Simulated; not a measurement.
Series: Si29H36 with surface Si-H replaced by Si-Cl. Isolated molecules, 0 K electronic values unless said otherwise. Each species was relaxed from one start; no search for lower structures was made at this level. All members: neutral, multiplicity 1. Level: PBE0-D3(BJ)/def2-SVP // PBE-D3(BJ)/def2-SVP.

```csv
species,k (number of Cl groups),HOMO–LUMO gap (eV)
Si29H36 nanodot,0,5.35
"Si29H35(Cl)1 nanodot, groups spread as far apart as possible",1,5.26
"Si29H34(Cl)2 nanodot, groups spread as far apart as possible",2,5.16
"Si29H32(Cl)4 nanodot, groups spread as far apart as possible",4,5.17
"Si29H30(Cl)6 nanodot, groups spread as far apart as possible",6,withheld
"Si29H27(Cl)9 nanodot, groups spread as far apart as possible",9,4.64
```

Task: Fit HOMO–LUMO gap = a + b·x to the 5 complete rows by least squares, with x = k, the number of Cl groups. Give a, b and the rms residual, and predict the withheld value.

Result: Means of the 5 rows: x̄ = 3.2, ȳ = 5.116 eV. Σ(x − x̄)² = 50.8 and Σ(x − x̄)(y − ȳ) = -3.836, so b = -0.076 and a = ȳ − b·x̄ = 5.359 eV. The rms residual is 0.059 eV. At x = 6 the line gives 4.90 eV. The run for Si29H30(Cl)6 nanodot, groups spread as far apart as possible gave 4.97 eV, so the line is off by 0.07 eV, within twice the rms residual.

Codes: unnamed code.
